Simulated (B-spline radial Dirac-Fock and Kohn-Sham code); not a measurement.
**Subshell cross sections of No²⁺, photon energy 4810 eV**

System: nobelium as No²⁺ in the configuration 1s2 2s2 2p6 3s2 3p6 3d10 4s2 4p6 4d10 4f14 5s2 5p6 5d10 5f14 6s2 6p6.

The run's input, task.json:

```json
{"items": [{
  "Z": 102,
  "q": 2,
  "cfg": [[1, 0, 2], [2, 0, 2], [2, 1, 6], [3, 0, 2], [3, 1, 6], [3, 2, 10], [4, 0, 2], [4, 1, 6], [4, 2, 10], [4, 3, 14], [5, 0, 2], [5, 1, 6], [5, 2, 10], [5, 3, 14], [6, 0, 2], [6, 1, 6]],
  "A": 259,
  "rrms": 5.8989,
  "do": ["binding", "quiet", "photo"],
  "hv": [29.3, 38.7, 52.9, 56.4, 88.8, 215.0, 286.0, 538.0, 685.0, 775.0, 792.0, 1130.0, 1150.0, 2030.0, 4810.0, 6900.0, 9640.0, 10100.0, 13000.0, 18100.0, 26000.0, 33700.0, 84400.0, 98500.0]
}]}
```

Run with: `python xray_run.py task.json out`

Level of theory: independent-particle photoionisation in a Dirac-Hartree-Slater potential with a Latter tail, all multipoles, thresholds from Dirac-Fock ΔSCF; a radial finite-basis atomic code. The asymmetry parameter β is from the dipole term alone. Kinetic energies are from the vacuum level.

```csv
subshell,electrons,binding (eV),kinetic (eV),σ (kb),β
3d5/2,6,4764.8,45.21,?,?
4s,2,2123.0,2687.0,6.10,1.50
4p1/2,2,1914.9,2895.1,7.41,1.54
4p3/2,4,1493.4,3316.6,21.9,1.48
4d3/2,4,1168.6,3641.4,25.3,1.29
4d5/2,6,1094.6,3715.4,34.3,1.37
4f5/2,6,665.5,4144.5,15.0,1.08
4f7/2,8,645.2,4164.8,18.3,1.05
5s,2,513.8,4296.2,1.96,1.57
5p1/2,2,425.6,4384.4,2.27,1.68
5p3/2,4,316.9,4493.1,5.84,1.59
5d3/2,4,187.0,4623.0,5.40,1.40
5d5/2,6,170.8,4639.2,7.16,1.42
5f5/2,6,26.14,4783.9,1.84,1.10
5f7/2,8,23.88,4786.1,2.18,1.06
6s,2,88.08,4721.9,0.409,1.59
6p1/2,2,59.55,4750.4,0.396,1.70
6p3/2,4,41.97,4768.0,0.831,1.62
```

Problem. What are σ and β for 3d5/2?

Solution. σ = 199 kb, the largest of all subshells and 56 % of the total, and β = 0.47.

Run: 7.2 s of CPU time on 1 thread of Neoverse-V1 (shared host), peak memory 0.50 GiB.

Values without a named source are computed, but for edge energies of neutral atoms, which are taken from tables.
